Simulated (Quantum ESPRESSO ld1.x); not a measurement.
Input file for ld1.x (Quantum ESPRESSO 7.5):

```
 &input
    atom='Pa',
    iswitch=1,
    rel=1,
    lsd=1,
    dft='SLA-VWN',
    config='[Xe] 4f14 6s0 5d0',
    verbosity='high',
    prefix='ld1',
    max_out_wfc=37,
    file_charge='ld1.rho',
 /
```

Command: `OMP_NUM_THREADS=1 ld1.x < ld1.in > ld1.out`

It prints (banner and zero overlaps left out):

```
     Program LD1 v.7.5 starts

     --------------------------- All-electron run ----------------------------

     scalar relativistic calculation

     atomic number is 91.00
     dft =SLA-VWN   lsd =1 sic =0 latt =0  beta=0.20 tr2=1.0E-14
     Exchange-correlation= SLA-VWN
                           (   1   2   0   0   0   0   0)
     mesh =2141 r(mesh) = 100.39782 a.u. xmin = -8.00 dx = 0.00800
     1 Ry =  13.60569312 eV, c = 137.03599908

     n l     nl                  e(Ry)          e(Ha)          e(eV)
     1 0     1S 1( 1.00)   -8343.929545535   -4171.964772768-113524.9448364
     2 0     2S 1( 1.00)   -1586.699882627    -793.349941314 -21588.1516813
     2 1     2P 1( 3.00)   -1329.585672878    -664.792836439 -18089.9346459
     3 0     3S 1( 1.00)    -428.595623233    -214.297811616  -5831.3405236
     3 1     3P 1( 3.00)    -357.033886847    -178.516943424  -4857.6934990
     4 0     4S 1( 1.00)    -137.055439946     -68.527719973  -1864.7342567
     4 1     4P 1( 3.00)    -113.544414801     -56.772207401  -1544.8504636
     3 2     3D 1( 5.00)    -294.154606888    -147.077303444  -4002.1773120
     5 0     5S 1( 1.00)     -57.786836105     -28.893418053   -786.2299586
     5 1     5P 1( 3.00)     -49.759966951     -24.879983476   -677.0188401
     4 2     4D 1( 5.00)     -89.643647616     -44.821823808  -1219.6639599
     4 3     4F 1( 7.00)     -64.215535650     -32.107767825   -873.6968718
     6 0     6S 1( 0.00)     -31.911450747     -15.955725374   -434.1774060
     5 2     5D 1( 0.00)     -40.950333243     -20.475166622   -557.1576674
     1 0     1S 2( 1.00)   -8343.929545535   -4171.964772768-113524.9448364
     2 0     2S 2( 1.00)   -1586.699882627    -793.349941314 -21588.1516813
     2 1     2P 2( 3.00)   -1329.585672878    -664.792836439 -18089.9346459
     3 0     3S 2( 1.00)    -428.595623233    -214.297811616  -5831.3405236
     3 1     3P 2( 3.00)    -357.033886847    -178.516943424  -4857.6934990
     4 0     4S 2( 1.00)    -137.055439946     -68.527719973  -1864.7342567
     4 1     4P 2( 3.00)    -113.544414801     -56.772207401  -1544.8504636
     3 2     3D 2( 5.00)    -294.154606888    -147.077303444  -4002.1773120
     5 0     5S 2( 1.00)     -57.786836105     -28.893418053   -786.2299586
     5 1     5P 2( 3.00)     -49.759966951     -24.879983476   -677.0188401
     4 2     4D 2( 5.00)     -89.643647616     -44.821823808  -1219.6639599
     4 3     4F 2( 7.00)     -64.215535650     -32.107767825   -873.6968718
     6 0     6S 2( 0.00)     -31.911450747     -15.955725374   -434.1774060
     5 2     5D 2( 0.00)     -40.950333243     -20.475166622   -557.1576674

     final scf error:  7.2E-15 reached in  26 iterations

     Etot =  -53991.820514 Ry,  -26995.910257 Ha, -734596.141064 eV
     Total magnetization:    0.00 Bohr mag.

     Ekin =   63340.751247 Ry,   31670.375624 Ha,  861794.823651 eV
     Encl = -133805.184778 Ry,  -66902.592389 Ha,-1820512.282348 eV
     Eh   =   17328.246675 Ry,    8664.123337 Ha,  235762.806617 eV
     Exc  =    -855.633658 Ry,    -427.816829 Ha,  -11641.488983 eV
```

Run on one thread of a shared host, so times are rough (Intel(R) Xeon(R) Processor @ 2.60GHz): 0.84 s of CPU time, 0.88 s wall, 26 iterations on 2141 mesh points.
